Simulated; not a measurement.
A set of 12 reactions (isomerisation), with CCSD(T)/CBS values in kJ/mol:

```csv
reaction,ΔE
`[SiH3]CN[SiH3]` → `CN([SiH3])[SiH3]`,-68.5
`CC(F)CCF` → `CC(C)C(F)F`,-27.7
`[SiH3]OBC=S` → `SB1OC[SiH2]1`,49.2
`O[SiH]1[CH2][GeH2]1` → `[SiH3][CH]1[O][GeH2]1`,172.5
`C/C(S)=[CH]/[GaH2]` → `C=C(S)[CH2][GaH2]`,13.9
`C1C[SiH2][SiH2]1` → `C=C([SiH3])[SiH3]`,27.1
`CC/N=C\F` → `C=NC(C)F`,7.1
`N[SiH]([O])Cl`• → `N[Si](O)Cl`•,-122.4
`OC1[SiH2]N[SiH2]1` → `C=N[SiH2][SiH2]O`,-4.6
`OC/C=C/[SiH3]` → `C1CO[SiH2]C1`,-190.0
`CC[N](C)[Ti]([OH])([OH])[OH]` → `C[O][Ti]([NH2])([O]C)[O]C`,92.4
`C=N[SiH](C)O` → `CN([SiH3])C=O`,127.2
```

Program: an electronic-structure code. Geometries: PBE0-D4/def2-TZVP. ΔE: electronic, gas phase. CCSD(T)/CBS is the MP2 limit (def2-TZVPP, def2-QZVPP) plus CCSD(T) − MP2 in def2-TZVPP, frozen cores. Double bonds are as drawn, so ΔE can hold a change between cis and trans. Functionals use def2-TZVPP. B3LYP here is the variant with VWN-RPA as its local correlation; programs differ in this. Open shells (•) are unrestricted, without spin–orbit coupling. For Ga, Ge, Ti outer-core shells are correlated without core-valence functions, which leaves a few kJ/mol of doubt a bond. Scalar relativity is left out up to krypton. Each species was taken in one conformer, which may not be the lowest. Close contacts that the SMILES don't draw, and that count in the energies: Ga···S 2.63 Å in `C/C(S)=[CH]/[GaH2]`; Ga···S 2.69 Å in `C=C(S)[CH2][GaH2]`.

Question: Give the mean, mean absolute and largest difference (level minus CCSD(T)/CBS, kJ/mol) for: PBE-D4, r2SCAN-D4, ωB97M-V, PBE0, B3LYP, HF/def2-TZVPP, SCS-MP2/def2-TZVPP, CCSD(T)/def2-TZVPP, HF/def2-QZVPP, MP2/def2-QZVPP, SCS-MP2/def2-QZVPP, HF/CBS(def2), MP2/CBS(def2), CCSD/CBS(def2). (Best estimate.)

Answer: the program gave:
| level | mean | mean absolute | largest |
| --- | --- | --- | --- |
| PBE-D4 | -2.1 | 13.5 | -40.8 |
| r2SCAN-D4 | -1.5 | 8.7 | -23.3 |
| ωB97M-V | 0.3 | 5.3 | 13.3 |
| PBE0 | -0.8 | 11.6 | -34.8 |
| B3LYP | -1.6 | 11.9 | -33.3 |
| HF/def2-TZVPP | 0.9 | 20.4 | 60.5 |
| SCS-MP2/def2-TZVPP | -3.3 | 5.9 | -12.1 |
| CCSD(T)/def2-TZVPP | -1.3 | 3.3 | 7.8 |
| HF/def2-QZVPP | 0.8 | 20.5 | 59.1 |
| MP2/def2-QZVPP | -2.1 | 7.3 | -35.5 |
| SCS-MP2/def2-QZVPP | -2.5 | 5.1 | -16.7 |
| HF/CBS(def2) | 0.7 | 20.5 | 58.9 |
| MP2/CBS(def2) | -1.5 | 8.3 | -38.4 |
| CCSD/CBS(def2) | 0.8 | 2.1 | 4.1 |

The largest T1 diagnostic in the set is 0.025, for `N[SiH]([O])Cl`• (customary mark 0.045).

CCSD(T)/CBS is a level of theory with its own doubt, and the functionals carry their triple-zeta basis error, so these figures describe this set and don't rank the functionals.

Wall-clock times of runs on species here (7 to 19 atoms): PBE-D4/def2-TZVPP single point (24 runs), 0.85 to 6.5 s each on 4 threads, plus one NVIDIA H100 GPU for 2 of the runs; B97M-V/def2-TZVPP single point (20 runs), 2.3 to 14 s each on 4 threads, plus one NVIDIA H100 GPU for 2 of the runs; MP2/def2-QZVPP single point (24 runs), 6 to 75 s each on 4 threads, plus one NVIDIA H100 GPU for 2 of the runs; PBE0-D4/def2-TZVP vibrational analysis (18 runs), 45 s to 4.2 min each on 4 threads. They ran on various AMD EPYC, Arm Neoverse and Intel Xeon processors. The hosts and some GPUs were shared, so the times are rough. The program was a development build.
